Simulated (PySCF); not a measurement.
CF2, singlet, geometry from GFN2-xTB; CCSD/def2-SVP (PySCF).

Starting point, a job that works:

The PySCF input:
```python
from pyscf import gto, scf, cc

mol = gto.Mole()
mol.atom = '''
    F    -1.029338   -0.228707    0.034055
    C    -0.016846    0.589312    0.034684
    F     1.040569   -0.164168   -0.057178
'''
mol.basis = 'def2-svp'
mol.charge = 0
mol.spin = 0
mol.verbose = 4
mol.build()

mf = scf.RHF(mol)
mf.kernel()

mycc = cc.CCSD(mf)
mycc.kernel()
print('E(CCSD) = %.10f' % mycc.e_tot)
```

It converges to -236.96555 Eh.

Edit:
```diff
 mol.atom = '''
-    F    -1.029338   -0.228707    0.034055
-    C    -0.016846    0.589312    0.034684
-    F     1.040569   -0.164168   -0.057178
+F    -1.94516693   -0.43219321    0.06435408
+C    -0.03183402    1.11363766    0.06554417
+F     1.96638961   -0.31023190   -0.10805019
 '''
```

### Question
What happens when this is run?

### Answer
Coordinates in bohr were typed where the program reads ångström. The run ends without an error, but with the wrong result: -236.58045 Eh against -236.96555 Eh for the correct input (241.7 kcal/mol). Signs: nuclear repulsion 34.18 Eh in place of 64.58 Eh.

Edit:
```diff
 mol.charge = 0
-mol.spin = 0
+mol.spin = 1
 mol.build()
```

### Question
What does the program do after this edit?

### Answer
spin was given the multiplicity 2S+1, but PySCF reads 2S. The program stops before any SCF cycle: `RuntimeError: Electron number 24 and spin 1 are not consistent`.

Edit:
```diff
 mol.atom = '''
-    F    -1.029338   -0.228707    0.034055
-    C    -0.016846    0.589312    0.034684
-    F     1.040569   -0.164168   -0.057178
+F    -1.02933801   -0.22870680    0.03405471
+C    -0.01684584    0.58931167    0.03468448
+Ff     1.04056857   -0.16416765   -0.05717770
 '''
```

### Question
Predict the outcome of the edited job.

### Answer
The element symbol of atom 3 was typed as Ff. The program stops before any SCF cycle: `RuntimeError: Unsupported atom symbol FF`.

Edit:
```diff
 mycc = cc.CCSD(mf)
+mycc.max_cycle = 3
 mycc.kernel()
```

### Question
Predict the outcome of the edited job.

### Answer
mycc.max_cycle is too small. The run doesn't converge: `CCSD not converged`.
